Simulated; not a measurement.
Cost and result up the ladder for Ti(NCO)4 (TiC4N4O4) (13 atoms). The state is a singlet with charge 0. Geometry: PBE-D4/def2-SVP.

Cartesian coordinates in Å:
```
Ti 0.003 -0.006 -0.004
N -0.498 0.414 1.753
C -0.818 0.697 2.899
O -1.126 0.969 4.003
N 0.407 1.572 -0.931
C 0.667 2.608 -1.528
O 0.917 3.605 -2.104
N -1.409 -0.890 -0.862
C -2.339 -1.449 -1.426
O -3.235 -1.990 -1.969
N 1.512 -1.117 0.026
C 2.488 -1.853 0.057
O 3.430 -2.561 0.086
```

Hardware A = 2 threads of AMD EPYC 7R13 on a shared host and a share (18 GiB) of an NVIDIA H100 80GB HBM3; B = 2 threads of AMD EPYC 7R13 on a shared host. Times are rough, and most runs start from the orbitals of an earlier one. PBE0-D4/def2-TZVP serves as the yardstick here, not as an exact answer. Differences are given only for rows in sets of like size (and for xTB, whose basis is part of the method), since another set adds its own error. Binding counts from free atoms at the same level (Ti triplet, N quartet, C triplet, O triplet; other spins of the atoms weren't run), without zero-point energy or a counterpoise term.

B3LYP takes the VWN-RPA correlation. HSE06 is defined as in plane-wave codes, on full-range PBE exchange. Correlated methods freeze 17 core orbitals; core or outer-core shells of Ti are correlated, in sets that lack core-valence functions. The rows differ in basis, and correlated rows in double-zeta sets carry the largest basis error. Single mean-field runs in def2-TZVP are fitted with def2-universal-jkfit.

Correlated methods converge slowly with the basis, most of all in double-zeta sets.

```tsv
level	functions	wall time	binding energy per atom (eV)	difference from PBE0-D4/def2-TZVP (eV)
PBE0-D4/def2-TZVP [A]	417	2.3 s	5.77	0.00
HSE06-D4/def2-TZVP [A]	417	2.6 s	5.78	0.01
B3LYP-D4/def2-TZVP (with forces) [A]	417	3.4 s	5.74	-0.03
MP2/def2-TZVP [A]	417	3.8 s	5.83	0.06
PBE-D4/def2-SVP [B]	199	4.4 s	6.32	–
PBE0-D4/def2-SVP [B]	199	8 s	5.85	–
CCSD(T)/def2-SVP [A]	199	9 s	5.34	–
```
